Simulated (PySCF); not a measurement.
Species: Ga(NCMe)Et3, C₈H₁₈GaN.
Bonds: Ga1–N2, Ga1–C8, Ga1–C15, Ga1–C22, N2–C3, C3–C4, C8–C9, C15–C16, C22–C23. Hydrogens: H5, H6, H7 on C4; H10, H11 on C8; H12, H13, H14 on C9; H17, H18 on C15; H19, H20, H21 on C16; H24, H25 on C22; H26, H27, H28 on C23.

Computed, not measured: PBE0-D3(BJ)/def2-SVP geometry optimisation, gas phase in PySCF.

How far are the bound atoms from Ga1?

4 atoms: C8 1.998 Å, C15 1.999 Å, C22 1.999 Å, N2 2.193 Å. The nearest atom not counted as bound is H11, at 2.56 Å (others tie with it).

List the angles at Ga1.

```tsv
angle	degrees	distance of the outer atoms (Å)
C15–Ga1–C22	118.7	3.44
C8–Ga1–C15	118.5	3.44
C8–Ga1–C22	118.3	3.43
N2–Ga1–C8	97.4	3.15
N2–Ga1–C15	97.1	3.15
N2–Ga1–C22	96.7	3.13
```

Describe the arrangement about Ga1 in numbers.

Angles from 96.7° to 118.7°; τ4 = (360° − α − β)/141° = 0.87 with α and β the two widest (0 for a square, 1 for a tetrahedron).

What are the other bond lengths?

N2–C3 1.153 Å; C3–C4 1.448 Å; C8–C9, C15–C16, C22–C23 1.525 Å. (A selection.)

Give some angles away from the centre.

Ga1–N2–C3 179.7°, N2–C3–C4 179.8°, Ga1–C8–C9 114.7°.

Point group: near C3, missed by 0.09 Å at most; the miss may be what the optimiser left on a soft mode. Charge 0, singlet. Whether it is a minimum is left open (no frequencies).

One conformer stands for the species.

The PBE0-D3(BJ)/def2-SVP geometry optimisation behind this (28 atoms in its input) took 3.2 min on 2 threads of Intel Xeon 6975P-C, with a peak memory of 1.8 GiB. The host was shared with other jobs, which can slow a run.
